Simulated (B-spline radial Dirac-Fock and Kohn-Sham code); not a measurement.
## Fm⁴¹⁺: scattering cross sections and density moments

System: the Fm⁴¹⁺ ion in the configuration [Kr] 4d10 4f13.

The run's input, task.json:

```json
{"items": [{
  "Z": 100,
  "q": 41,
  "cfg": [[1, 0, 2], [2, 0, 2], [2, 1, 6], [3, 0, 2], [3, 1, 6], [3, 2, 10], [4, 0, 2], [4, 1, 6], [4, 2, 10], [4, 3, 13]],
  "A": 257,
  "rrms": 5.8852,
  "do": ["scatter"],
  "s": [0.0, 0.09, 0.11, 0.13, 0.16, 0.2, 0.25, 0.3, 0.37, 0.45, 0.55, 0.67, 0.82, 1.01, 1.23, 1.5, 1.84, 2.25, 2.75, 3.37, 4.12, 5.04, 6.17],
  "pz": [0, 0.1, 0.2, 0.3, 0.4, 0.5, 0.6, 0.8, 1.0, 1.2, 1.4, 1.6, 1.8, 2.0, 2.5, 3.0, 4.0, 5.0, 7.0, 10.0, 15.0, 20.0, 30.0, 40.0, 60.0, 100.0],
  "hv_scatter": [2000, 10000, 17479.3, 20000, 50000, 100000, 200000, 1000000]
}]}
```

Command: `python xray_run.py task.json out`

The computed values come from a B-spline atomic structure program: Dirac-Fock orbitals of the configuration average with a finite nucleus.

| Item | Value |
| --- | --- |
| Sum of ⟨r⟩ | 11.82 bohr |
| Sum of ⟨r²⟩ | 3.432 bohr² |
| Sum of ⟨1/r⟩ | 863.56 per bohr |
| Langevin diamagnetic susceptibility | -2.72 × 10⁻⁶ cm³/mol |
| Lamb shielding (α²/3)Σ⟨1/r⟩ | 15330 ppm |

Coherent scattering is the Thomson cross section weighted by f₀², without anomalous dispersion; incoherent scattering is Klein-Nishina weighted by S. The Lamb formula is the non-relativistic shielding expression. Electron correlation is left out. A dash stands where the photon energy is too low for the impulse approximation behind that column.

```csv
hν (keV),coherent (b),incoherent (b),incoherent per electron (b)
2,2290,–,–
10,1798,–,–
17.4793,1217,6.775,0.115
20,1061,7.933,0.134
50,333.2,16.76,0.284
100,113.4,20.75,0.352
200,35.01,20.50,0.348
1000,1.793,12.18,0.206
```

Incoherent scattering overtakes coherent scattering between 200 and 1000 keV.
